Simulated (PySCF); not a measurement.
# Rn⁺: ionisation energy

Rn⁺ [Xe] 4f14 5d10 6s2 6p5 (2P) → Rn²⁺ [Xe] 4f14 5d10 6s2 6p4 (3P), as a difference of total energies. Computed with PySCF 2.14 in aug-cc-pVQZ-DK3, with the spin-free X2C one-electron Hamiltonian (Gaussian nucleus). The calculations carry no spin-orbit coupling.

```csv
method,ionisation energy (eV)
UHF,18.843
PBEsol,19.859
M06,19.639
```

Spin-orbit coupling is strong in these open shells (close to jj coupling). The scalar numbers leave it out and a first-order estimate fails, so it can dominate the gap to the real levels.

For comparison: 18.99 ± 0.06 eV (theoretical estimate listed by NIST; NIST Atomic Spectra Database, ionization energies).
